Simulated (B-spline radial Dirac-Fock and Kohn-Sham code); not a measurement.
## Binding energies of Fm⁶⁵⁺ at several levels of theory

System: Fm⁶⁵⁺ in the configuration 1s2 2s2 2p6 3s2 3p6 3d10 4s2 4p5.

The density-functional columns are spherical, spin-unpolarised Dirac-Kohn-Sham results without Breit or QED terms: −ε is minus the orbital energy of the initial state and ΔSCF the difference of two total energies. The reference in the last column comes from Dirac-Fock (average of configuration) total-energy differences with a finite nucleus, the Breit interaction including its frequency dependence, and self-energy and vacuum-polarisation corrections. All numbers are from a radial finite-basis atomic code, in eV; a selection of levels is shown. The Kohn-Sham columns are given as differences from the reference. For the 1s level of heavy atoms much of the gap between ΔSCF and the reference is the Breit and QED part, -994.9 eV here; for other levels the error of the functional can be larger.

```tsv
level	LDA −ε − DF	LDA ΔSCF − DF	Dirac-Fock
K (1s)	+67.5	+1002.3	146060.2
L1 (2s)	-218.5	-2.1	31687.6
L2 (2p1/2)	-126.4	+148.6	30756.1
M1 (3s)	-149.1	-61.1	11127.9
M2 (3p1/2)	-117.0	-22.7	10716.8
M4 (3d3/2)	-85.0	+10.2	8678.9
M5 (3d5/2)	-89.5	+1.9	8404.1
N1 (4s)	-47.9	-2.5	5350.1
N2,3 (4p)	-31.2	+12.2	4833.2
```

Values without a named source are computed, but for edge energies of neutral atoms, which are taken from tables.
